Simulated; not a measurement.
Results of a calculation; reference values are marked as such.
At XXXII, configuration [Kr] 4d10 4f8.

Code: a radial shooting solver on a logarithmic mesh with Libxc functionals. Model: Dirac Kohn-Sham, relativistic LDA (MacDonald-Vosko exchange, VWN5 correlation), spin-unpolarised, spherical densities, finite nucleus; open shells fill j = l - 1/2 first; Fermi nuclear charge, rms radius 5.5391 fm.

Energy parts (Ry):
total: -44755.4414
kinetic: 52678.6534
electron-nucleus: -109545.6750
Hartree: 12732.7946
exchange-correlation: -621.2143

Orbitals (lengths in bohr, moments of r in powers of bohr; r(max) is where P^2 peaks):
orbital	occ.	eigenvalue (Ry)	<r>	r(max)	<1/r>	<r^4>
1s1/2	2	-7056.674	0.01537	0.009354	106.6	3.010e-07
2s1/2	2	-1342.522	0.06386	0.05482	26.54	0.00004235
2p1/2	2	-1295.527	0.05218	0.03982	26.50	0.00002470
2p3/2	4	-1107.145	0.06142	0.04785	20.74	0.00004141
3s1/2	2	-384.9301	0.1656	0.1540	9.752	0.001500
3p1/2	2	-363.4443	0.1561	0.1431	9.667	0.001286
3p3/2	4	-320.6961	0.1727	0.1592	8.156	0.001869
3d3/2	4	-285.4304	0.1495	0.1230	8.059	0.001203
3d5/2	6	-276.3727	0.1545	0.1274	7.730	0.001344
4s1/2	2	-143.9446	0.3539	0.3399	4.302	0.02827
4p1/2	2	-134.4200	0.3520	0.3358	4.209	0.02865
4p3/2	4	-122.7594	0.3821	0.3657	3.695	0.03924
4d3/2	4	-107.2345	0.3763	0.3522	3.544	0.03964
4d5/2	6	-104.9290	0.3850	0.3608	3.433	0.04316
4f5/2	6	-84.98441	0.3649	0.3041	3.210	0.03889
4f7/2	2	-84.36540	0.3688	0.3076	3.170	0.04032
5s1/2	0	-72.59823	0.6604	0.6599	2.214	0.3183
5p1/2	0	-68.42013	0.6717	0.6703	2.151	0.3460
5p3/2	0	-64.36551	0.7133	0.7162	1.968	0.4379

The highest occupied level is 4f7/2 at -1147.8 eV. For comparison, the ionisation energy in NIST's Atomic Spectra Database is 1180 eV (theoretical). In exact Kohn-Sham theory the highest level is minus the ionisation energy, but local and semilocal functionals leave it too shallow, through self-interaction and a potential that decays too fast; potentials with the right tail come closer. The electron density at the nucleus is 3.441e+06 e/bohr^3.

Beside tabulated values, note that spin-unpolarised runs miss the spin-polarisation part of the exchange energy of open shells.

Timing: the calculation behind this needed 0.09 s on one thread (processor not recorded).
